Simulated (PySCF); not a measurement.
# Rn⁴⁶⁺: ionisation energy

Rn⁴⁶⁺ [Kr] 4d4 (5D) → Rn⁴⁷⁺ [Kr] 4d3 (4F), as a difference of total energies. Calculation: PySCF 2.14, in an uncontracted even-tempered set (18 s from 5.6 bohr⁻², ratio 2.5; 14 p from 7.3 bohr⁻², ratio 2.5; 8 d from 7.3 bohr⁻², ratio 2.5; 4 f from 32 bohr⁻², ratio 2.7; 3 g from 47 bohr⁻², ratio 2.7); the spin-free X2C one-electron Hamiltonian (Gaussian nucleus). The calculations carry no spin-orbit coupling.

```
method  ionisation energy (eV)
   UHF                  2448.5
   M06                  2449.8
  MN15                  2450.6
```

Spin-orbit coupling is strong in these open shells (close to jj coupling). The scalar numbers leave it out and a first-order estimate fails, so it can dominate the gap to the real levels.

Breit and QED terms and the two-electron picture change are absent.

For comparison: 2467 ± 4 eV (theoretical estimate listed by NIST; NIST Atomic Spectra Database, ionization energies).
